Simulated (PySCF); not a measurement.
Al(OH)3(SH2) (AlH5O3S), SMILES S.[Al]([OH])([OH])[OH] (of its parts, which are bonded in the computed structure), neutral, multiplicity 1. Atoms are numbered in the order given.

```xyz
10

Al     0.5759     0.1696    -0.3172
O      0.5198     1.7714     0.3147
H      1.2409     2.1053     0.8565
O      1.9095    -0.7854     0.1815
H      2.1120    -1.6396    -0.2089
O     -0.2674    -0.1272    -1.7980
H     -0.0339     0.3461    -2.6023
S     -1.5205    -0.6309     0.9650
H     -1.6536     0.6770     1.2931
H     -2.1197    -0.4692    -0.2404
```
Charge 0, spin multiplicity 1.

Geometry optimised at B3LYP-D3(BJ)/def2-SVP. The structure was generated by enumeration; whether it is a known compound was not checked. The values are those of a single conformer.

These are PySCF with CAM-B3LYP/def2-TZVP values and carry that method's errors.

ESP charges are fitted to the potential on shells at 1.4 to 2.0 van der Waals radii. Atomic charges (e):

```json
[
 {"atom": "Al1", "Löwdin": "-0.57", "ESP fit": "1.16"},
 {"atom": "O2", "Löwdin": "-0.16", "ESP fit": "-0.91"},
 {"atom": "H3", "Löwdin": "0.18", "ESP fit": "0.44"},
 {"atom": "O4", "Löwdin": "-0.15", "ESP fit": "-0.88"},
 {"atom": "H5", "Löwdin": "0.18", "ESP fit": "0.42"},
 {"atom": "O6", "Löwdin": "-0.17", "ESP fit": "-0.86"},
 {"atom": "H7", "Löwdin": "0.18", "ESP fit": "0.41"},
 {"atom": "S8", "Löwdin": "0.33", "ESP fit": "-0.17"},
 {"atom": "H9", "Löwdin": "0.09", "ESP fit": "0.19"},
 {"atom": "H10", "Löwdin": "0.09", "ESP fit": "0.20"}
]
```
